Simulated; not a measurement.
The numbers below are computed, except where a source is named.
Species: the einsteinium ion Es14+. Configuration: [Hg] 5f4 6p1 (the NIST ground configuration). Code: a radial shooting solver on a logarithmic mesh with Libxc functionals. Model: scalar-relativistic Kohn-Sham, PBE, spin-polarised, spherical densities, finite nucleus; open shells are filled with parallel spins first (spin-orbit coupling, left out, can overturn this in heavy ions); Fermi nuclear charge, rms radius 5.85 fm (estimated from 0.836 A^(1/3) + 0.57 fm).

Normalised radial functions P(r) = r R(r), r in bohr:

```
   r/bohr * 5d up, o 5f down (the largest magnitude, 1.38, reaches the edge; | marks zero, & curves that meet)
0.0007777                             &
0.0008982                             &
 0.001037                             &
 0.001188                             &
 0.001373                             &
 0.001585                             &
 0.001831                             &
 0.002097                             &
 0.002422                             &
 0.002797                             &
  0.00323                             &
 0.003701                             &
 0.004274                             &
 0.004936                             &
 0.005701                             &
 0.006531                             &
 0.007543                             &
 0.008711                             &
  0.01006                             &
  0.01153                             &
  0.01331                             o*
  0.01537                             o*
  0.01775                             o*
  0.02034                             o *
  0.02349                             o *
  0.02713                             o  *
  0.03133                             o   *
   0.0359                             o    *
  0.04146                             |o    *
  0.04788                             |o      *
  0.05529                             |o       *
  0.06335                             | o       *
  0.07316                             |  o       *
  0.08449                             |   o      *
  0.09758                             |     o   *
   0.1118                             |      &
   0.1291                             |  *     o
   0.1491                           * |          o
   0.1722                     *       |           o
   0.1973                 *           |            o
   0.2278              *              |            o
   0.2631              *              |          o
   0.3039                 *           |      o
   0.3482                        *    |  o
   0.4021                          o  |   *
   0.4643                   o         |             *
   0.5363             o               |                     *
   0.6144         o                   |                         *
   0.7096      o                      |                          *
   0.8195      o                      |                       *
   0.9464        o                    |                  *
    1.084           o                 |             *
    1.252               o             |       *
    1.446                    o        |   *
     1.67                       o     | *
    1.913                          o  |*
     2.21                            o*
    2.552                            o*
    2.947                             &
    3.377                             &
      3.9                             &
```

5d up: eigenvalue -386.32 eV, 2 radial nodes at r = 0.141, 0.378 bohr, <r> = 0.729 bohr, 90 % of the charge inside 1.05 bohr. 5f down (empty): eigenvalue -242.32 eV, 1 radial node at r = 0.372 bohr, <r> = 0.873 bohr, 90 % of the charge inside 1.29 bohr.

Time and hardware: the calculation behind this needed 0.3 s of wall time on one thread (processor not recorded).
